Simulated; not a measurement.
Reactions of AlH6NOSi (`[OH][AlH][NH][SiH3]`).

Computed with an electronic-structure code on PBE0-D4/def2-TZVP structures; ΔE is electronic, products minus reactants. CCSD(T)/CBS adds triple-zeta CCSD(T) − MP2 to the extrapolated MP2 energy (def2 sets, frozen cores). This one scheme is used for every species. Elements past krypton have def2 core potentials. For In, Se, Sn outer-core shells are correlated without core-valence functions, which leaves a few kJ/mol of doubt a bond. Scalar relativity is left out up to krypton. One conformer a species, not always the lowest.

Question: Order these by ΔE at CCSD(T)/CBS, lowest first. (Best estimate.)
A. `[OH][AlH][NH][SiH3]` + `OC(O)Cl` → `[OH][AlH][Cl]` + `OC(O)N[SiH3]`
B. `[OH][AlH][NH][SiH3]` → `O[SiH2][NH][AlH2]`
C. `[OH][AlH][NH][SiH3]` + `CB[SiH3]` → `[CH3][AlH][OH]` + `[SiH3]BN[SiH3]`
D. `[OH][AlH][NH][SiH3]` + H₂Se → `[SiH3][NH][AlH][SeH]` + H₂O
E. `[OH][AlH][NH][SiH3]` + `[SiH3]Cl` → `[SiH3][NH][AlH][SiH2]Cl` + H₂O
F. `[OH][AlH][NH][SiH3]` + `[OH][InH2]` → `[SiH3][O][InH2]` + `[NH2][AlH][OH]`
G. `[OH][AlH][NH][SiH3]` + `C[CH](O)[SnH3]` → `O[CH]([SiH3])[SnH3]` + `C[NH][AlH][OH]`
H. `[OH][AlH][NH][SiH3]` + `C=C[SiH2]O` → `[AlH2][NH][SiH3]` + `O/C=C/[SiH2]O`

Answer: A (-81.3 kJ/mol), F (-54.6 kJ/mol), C (-31.5 kJ/mol), D (+7.8 kJ/mol), B (+31.6 kJ/mol), G (+116.7 kJ/mol), E (+131.1 kJ/mol), H (+187.2 kJ/mol).

Largest T1 diagnostic: 0.017, for `[OH][InH2]`.

Wall-clock times of runs on species here (3 to 12 atoms): PBE0-D4/def2-TZVP relaxation (22 runs), 0.8 to 99 s each; PBE0-D4/def2-TZVP vibrational analysis (16 runs), 0.8 s to 4 min each. They ran on 2 to 4 threads of various AMD EPYC, Arm Neoverse and Intel Xeon processors (where recorded). Some hosts were shared, so the times are rough. The program was a development build.
